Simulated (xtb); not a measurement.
xtb input (GFN2-xTB):

```bash
xtb mol.xyz --gfn 2 --ohess tight --chrg 1 --uhf 0
```
mol.xyz:
```
14

C     -1.07283916    -0.84551047    -0.45002509
C      0.16061480     0.03535763    -0.43751301
C      1.44204283    -0.71396027     0.01164984
C     -0.06969627     1.24057967     0.48473601
O     -1.06702426     1.48043756     1.12999696
H     -1.28982792    -1.27728053     0.57755154
H     -1.98137150    -0.33829168    -0.78422885
H     -0.92875387    -1.68684385    -1.10583519
H      0.33600277     0.50047831    -1.44844335
H      1.63634347    -1.51485916    -0.68518201
H      2.28183377    -0.02975260     0.03824027
H      1.30460910    -1.11945969     1.06528370
H      0.83010337     1.96258316     0.61191921
H     -1.51495232     2.34982453     0.87817953
```

End of the output:

```
optimized geometry written to: xtbopt.xyz

           -------------------------------------------------
          | TOTAL ENERGY              -16.737709457139 Eh   |
          | TOTAL ENTHALPY            -16.609230244383 Eh   |
          | TOTAL FREE ENERGY         -16.646632421066 Eh   |
          | GRADIENT NORM               0.000301417665 Eh/α |
          | HOMO-LUMO GAP               2.502369007127 eV   |
           -------------------------------------------------

------------------------------------------------------------------------
------------------------------------------------------------------------
 total:
 SCF:
 ANC optimizer:
 analytical hessian:
```

It need not be the lowest isomer of its formula.
